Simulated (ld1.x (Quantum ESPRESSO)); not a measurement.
**Pseudopotential generation for Mn (Z = 25): TM, LDA (PZ), scalar-relativistic.**

Input for ld1.x (Quantum ESPRESSO) 7.5:

```
&input
   title='Mn', zed=25., rel=1, dft='PZ', iswitch=3,
   config='[Ar] 3d5 4s1.75 4p0.25',
   nld=3, rlderiv=2.50, eminld=-3.0, emaxld=5.0, deld=0.02
 /
 &inputp
   pseudotype=2, tm=.true., lloc=0,
   nlcc=.true., new_core_ps=.true., rcore=1.25,
   file_pseudopw='Mn.UPF', file_wfcaegen='ae.wfc', file_wfcncgen='nc.wfc', file_beta='beta', file_chi='chi'
 /
3
4P  2  1   0.25   0.00  2.30  2.30  0.0
3D  3  2   5.00   0.00  1.70  1.70  0.0
4S  1  0   1.75   0.00  1.90  1.90  0.0
 &test
   configts(1)='3d5 4s1.75 4p0.25'
 /
```

Command:

```bash
ld1.x < Mn.in > Mn.out
```

Output (shortened: banner, matrices, multipoles, cross overlaps and the repeated all-electron block are left out):

```
Program LD1 v.7.5
     --------------------------- All-electron run ----------------------------

     Mn
     scalar relativistic calculation

     atomic number is 25.00
     dft =PZ   lsd =0 sic =0 latt =0  beta=0.20 tr2=1.0E-14
     Exchange-correlation= PZ
                           (   1   1   0   0   0   0   0)
     mesh =1187 r(mesh) = 100.09544 a.u. xmin = -7.00 dx = 0.01250
     1 Ry =  13.60569312 eV, c = 137.03599908

     n l     nl                  e(Ry)          e(Ha)          e(eV)
     1 0     1S 1( 2.00)      -471.4979      -235.7490     -6415.0564
     2 0     2S 1( 2.00)       -54.5816       -27.2908      -742.6205
     2 1     2P 1( 6.00)       -46.3178       -23.1589      -630.1859
     3 0     3S 1( 2.00)        -6.3084        -3.1542       -85.8304
     3 1     3P 1( 6.00)        -4.0361        -2.0180       -54.9134
     3 2     3D 1( 5.00)        -0.5453        -0.2726        -7.4187
     4 0     4S 1( 1.75)        -0.4087        -0.2044        -5.5612
     4 1     4P 1( 0.25)        -0.1246        -0.0623        -1.6959

     final scf error:  3.8E-15 reached in  30 iterations

     Etot =   -2312.205416 Ry,   -1156.102708 Ha,  -31459.157322 eV

     Ekin =    2336.593720 Ry,    1168.296860 Ha,   31790.977107 eV
     Encl =   -5523.394205 Ry,   -2761.697103 Ha,  -75149.606554 eV
     Eh   =     974.007639 Ry,     487.003820 Ha,   13252.049041 eV
     Exc  =     -99.412570 Ry,     -49.706285 Ha,   -1352.576915 eV

     normalization and overlap integrals

     s(1S/1S) =  1.000000  <r> =   0.0610  <r2> =    0.0050  r(max) =   0.0400
     s(2S/2S) =  1.000000  <r> =   0.2801  <r2> =    0.0927  r(max) =   0.2331
     s(2P/2P) =  1.000000  <r> =   0.2474  <r2> =    0.0753  r(max) =   0.1885
     s(3S/3S) =  1.000000  <r> =   0.8532  <r2> =    0.8413  r(max) =   0.7361
     s(3P/3P) =  1.000000  <r> =   0.9054  <r2> =    0.9684  r(max) =   0.7547
     s(3D/3D) =  1.000000  <r> =   1.2181  <r2> =    2.0039  r(max) =   0.7547
     s(4S/4S) =  1.000000  <r> =   3.0486  <r2> =   10.7975  r(max) =   2.4747
     s(4P/4P) =  1.000000  <r> =   4.3725  <r2> =   22.8469  r(max) =   3.3405

     ------------------------ End of All-electron run ------------------------

     --------------------- Generating NC pseudopotential ---------------------

      Generating local pot.: lloc=0, matching radius rcloc =   1.9000

      Computing core charge for nlcc:

       r > 1.26 : true rho core
      Core charge pseudized with two Bessel functions
      Integrated core pseudo-charge :   9.46

      Wfc   4P  rcut= 2.296  Using Troullier-Martins method

      Wfc   3D  rcut= 1.701  Using Troullier-Martins method

     ------------------- End of pseudopotential generation -------------------

     Computing logarithmic derivative in   2.49028
     Computing logarithmic derivative in   2.49028
     Computing the partial wave expansion
       no projector for channel:   0
     R is outside the sphere for l=    1 j= 0.00
     R is outside the sphere for l=    2 j= 0.00

     ---------------------- Testing the pseudopotential ----------------------

     Mn
     scalar relativistic calculation

     atomic number is 25.00   valence charge is  7.00
     dft =PZ   lsd =0 sic =0 latt =0  beta=0.20 tr2=1.0E-14
     mesh =1187 r(mesh) = 100.09544 xmin = -7.00 dx = 0.01250

     n l     nl             e AE (Ry)        e PS (Ry)    De AE-PS (Ry)
     3 2     3D   1( 5.00)       -0.54526       -0.54526        0.00000
     1 0     4S   1( 1.75)       -0.40874       -0.40874       -0.00000
     2 1     4P   1( 0.25)       -0.12465       -0.12465       -0.00000

     eps = 7.5E-15  iter = 10

     Etot =   -2312.205416 Ry,   -1156.102708 Ha,  -31459.157322 eV
     Etotps =   -45.744562 Ry,     -22.872281 Ha,    -622.386474 eV

     Ekin =      47.400646 Ry,      23.700323 Ha,     644.918639 eV
     Encl =     -43.412787 Ry,     -21.706393 Ha,    -590.661056 eV
     Ehrt =      26.856374 Ry,      13.428187 Ha,     365.399579 eV
     Ecxc =     -25.863369 Ry,     -12.931685 Ha,    -351.889064 eV
     (Ecc =     -16.228819 Ry,      -8.114410 Ha,    -220.804337 eV)
     Epseu=     -50.725425 Ry,     -25.362713 Ha,    -690.154572 eV

     ---------------------- End of pseudopotential test ----------------------
```

Generation and configuration tests took about 2.1 s on one core of a shared server CPU.

Transferability test of the new file with ld1.x, input:

```
&input
   title='Mn', zed=25., rel=1, dft='PZ', iswitch=2,
   config='[Ar] 3d5 4s1.75 4p0.25'
 /
 &test
   file_pseudo='Mn.UPF', nconf=10,
   configts(1)='3d5 4s1.75 4p0.25',
   configts(2)='3d5 4s2 4p0',
   configts(3)='3d5 4s1 4p0',
   configts(4)='3d5 4s0 4p0',
   configts(5)='3d5.5 4s1.5 4p0',
   configts(6)='3d6 4s0 4p0',
   configts(7)='3d5 4s0 4p2',
   configts(8)='3d4 4s0 4p0',
   configts(9)='3d5 4s1.75 4p0.25', lsdts(9)=1,
   configts(10)='3d5 4s2 4p0', lsdts(10)=1
 /
```

```bash
ld1.x < Mn.test.in > Mn.test.out
```

Pseudopotential blocks of its output, shortened (energy terms left out; the distinct warnings before each block abridged to one line each):

```
     ---------------------- Testing the pseudopotential ----------------------

     n l     nl             e AE (Ry)        e PS (Ry)    De AE-PS (Ry)
     3 2     3D   1( 5.00)       -0.54526       -0.54526        0.00000
     1 0     4S   1( 1.75)       -0.40874       -0.40874       -0.00000
     2 1     4P   1( 0.25)       -0.12465       -0.12465       -0.00000

     eps = 5.8E-15  iter = 10

     Etot =   -2312.205416 Ry,   -1156.102708 Ha,  -31459.157322 eV
     Etotps =   -45.744562 Ry,     -22.872281 Ha,    -622.386469 eV

     ---------------------- End of pseudopotential test ----------------------

          BEWARE! Errors in PS-KS equations
     ---------------------- Testing the pseudopotential ----------------------

     n l     nl             e AE (Ry)        e PS (Ry)    De AE-PS (Ry)
     3 2     3D   1( 5.00)       -0.51502       -0.51496       -0.00006
     1 0     4S   1( 2.00)       -0.38878       -0.38877       -0.00001
     2 1     4P   1( 0.00)       -0.10838       -0.10839        0.00001

     eps = 8.4E-15  iter = 10

     Etot =   -2312.275944 Ry,   -1156.137972 Ha,  -31460.116915 eV
     Etotps =   -45.815093 Ry,     -22.907546 Ha,    -623.346092 eV
     dEtot_ae =      -0.070529 Ry
     dEtot_ps =      -0.070531 Ry,   Delta E=       0.000002 Ry

     ---------------------- End of pseudopotential test ----------------------

          ---------------------- Testing the pseudopotential ----------------------

     n l     nl             e AE (Ry)        e PS (Ry)    De AE-PS (Ry)
     3 2     3D   1( 5.00)       -1.11813       -1.11545       -0.00268
     1 0     4S   1( 1.00)       -0.89453       -0.89510        0.00056
     2 1     4P   1( 0.00)       -0.54353       -0.54404        0.00051

     eps = 3.8E-15  iter = 14

     Etot =   -2311.639903 Ry,   -1155.819951 Ha,  -31451.463127 eV
     Etotps =   -45.178805 Ry,     -22.589402 Ha,    -614.688950 eV
     dEtot_ae =       0.565513 Ry
     dEtot_ps =       0.565757 Ry,   Delta E=      -0.000244 Ry

     ---------------------- End of pseudopotential test ----------------------

          ---------------------- Testing the pseudopotential ----------------------

     n l     nl             e AE (Ry)        e PS (Ry)    De AE-PS (Ry)
     3 2     3D   1( 5.00)       -1.80947       -1.80784       -0.00163
     1 0     4S   1( 0.00)       -1.43943       -1.44349        0.00406
     2 1     4P   1( 0.00)       -1.02222       -1.02560        0.00338

     eps = 3.4E-17  iter =  7

     Etot =   -2310.472970 Ry,   -1155.236485 Ha,  -31435.586200 eV
     Etotps =   -44.009979 Ry,     -22.004990 Ha,    -598.786271 eV
     dEtot_ae =       1.732445 Ry
     dEtot_ps =       1.734583 Ry,   Delta E=      -0.002137 Ry

     ---------------------- End of pseudopotential test ----------------------

          ---------------------- Testing the pseudopotential ----------------------

     n l     nl             e AE (Ry)        e PS (Ry)    De AE-PS (Ry)
     3 2     3D   1( 5.50)       -0.37692       -0.36353       -0.01339  !
     1 0     4S   1( 1.50)       -0.35131       -0.35359        0.00228
     2 1     4P   1( 0.00)       -0.09042       -0.09215        0.00174

     eps = 8.2E-15  iter = 12

     Etot =   -2312.313063 Ry,   -1156.156531 Ha,  -31460.621934 eV
     Etotps =   -45.847959 Ry,     -22.923979 Ha,    -623.793258 eV
     dEtot_ae =      -0.107647 Ry
     dEtot_ps =      -0.103397 Ry,   Delta E=      -0.004250 Ry

     ---------------------- End of pseudopotential test ----------------------

          ---------------------- Testing the pseudopotential ----------------------

     n l     nl             e AE (Ry)        e PS (Ry)    De AE-PS (Ry)
     3 2     3D   1( 6.00)       -0.80893       -0.78080       -0.02813  !
     1 0     4S   1( 0.00)       -0.78047       -0.78908        0.00861  !
     2 1     4P   1( 0.00)       -0.45889       -0.46827        0.00938  !

     eps = 6.4E-15  iter = 10

     Etot =   -2311.759690 Ry,   -1155.879845 Ha,  -31453.092916 eV
     Etotps =   -45.276772 Ry,     -22.638386 Ha,    -616.021865 eV
     dEtot_ae =       0.445726 Ry
     dEtot_ps =       0.467790 Ry,   Delta E=      -0.022064 Ry

     ---------------------- End of pseudopotential test ----------------------

          ---------------------- Testing the pseudopotential ----------------------

     n l     nl             e AE (Ry)        e PS (Ry)    De AE-PS (Ry)
     3 2     3D   1( 5.00)       -0.72824       -0.73115        0.00290
     1 0     4S   1( 0.00)       -0.52166       -0.52197        0.00031
     2 1     4P   1( 2.00)       -0.20824       -0.20824       -0.00000

     eps = 2.9E-15  iter = 16

     Etot =   -2311.681970 Ry,   -1155.840985 Ha,  -31452.035486 eV
     Etotps =   -45.220865 Ry,     -22.610433 Ha,    -615.261219 eV
     dEtot_ae =       0.523445 Ry
     dEtot_ps =       0.523696 Ry,   Delta E=      -0.000251 Ry

     ---------------------- End of pseudopotential test ----------------------

          ---------------------- Testing the pseudopotential ----------------------

     n l     nl             e AE (Ry)        e PS (Ry)    De AE-PS (Ry)
     3 2     3D   1( 4.00)       -3.04926       -3.12025        0.07099  !
     1 0     4S   1( 0.00)       -2.21752       -2.24392        0.02640  !
     2 1     4P   1( 0.00)       -1.71369       -1.71821        0.00453

     eps = 4.8E-15  iter =  7

     Etot =   -2308.061385 Ry,   -1154.030693 Ha,  -31402.774920 eV
     Etotps =   -41.565836 Ry,     -20.782918 Ha,    -565.532015 eV
     dEtot_ae =       4.144030 Ry
     dEtot_ps =       4.178725 Ry,   Delta E=      -0.034695 Ry

     ---------------------- End of pseudopotential test ----------------------

          ---------------------- Testing the pseudopotential ----------------------

     n l     nl             e AE (Ry)        e PS (Ry)    De AE-PS (Ry)
     3 2     3D   1( 5.00)       -0.63522       -0.63895        0.00373
     1 0     4S   1( 1.00)       -0.44162       -0.44158       -0.00003
     2 1     4P   1( 0.25)       -0.14199       -0.14183       -0.00017
     3 2     3D   2( 0.00)       -0.33192       -0.31920       -0.01272  !
     1 0     4S   2( 0.75)       -0.34669       -0.34678        0.00009
     2 1     4P   2( 0.00)       -0.09584       -0.09638        0.00054

     eps = 3.0E-15  iter = 10

     Etot =   -2312.593940 Ry,   -1156.296970 Ha,  -31464.443471 eV
     Etotps =   -46.152680 Ry,     -23.076340 Ha,    -627.939198 eV
     dEtot_ae =      -0.388525 Ry
     dEtot_ps =      -0.408118 Ry,   Delta E=       0.019593 Ry

     ---------------------- End of pseudopotential test ----------------------

          ---------------------- Testing the pseudopotential ----------------------

     n l     nl             e AE (Ry)        e PS (Ry)    De AE-PS (Ry)
     3 2     3D   1( 5.00)       -0.60666       -0.61011        0.00345
     1 0     4S   1( 1.00)       -0.41688       -0.41687       -0.00001
     2 1     4P   1( 0.00)       -0.12129       -0.12114       -0.00015
     3 2     3D   2( 0.00)       -0.31114       -0.29818       -0.01295  !
     1 0     4S   2( 1.00)       -0.34425       -0.34449        0.00024
     2 1     4P   2( 0.00)       -0.09306       -0.09368        0.00062

     eps = 2.6E-15  iter =  9

     Etot =   -2312.647418 Ry,   -1156.323709 Ha,  -31465.171075 eV
     Etotps =   -46.206240 Ry,     -23.103120 Ha,    -628.667916 eV
     dEtot_ae =      -0.442003 Ry
     dEtot_ps =      -0.461678 Ry,   Delta E=       0.019675 Ry

     ---------------------- End of pseudopotential test ----------------------
```
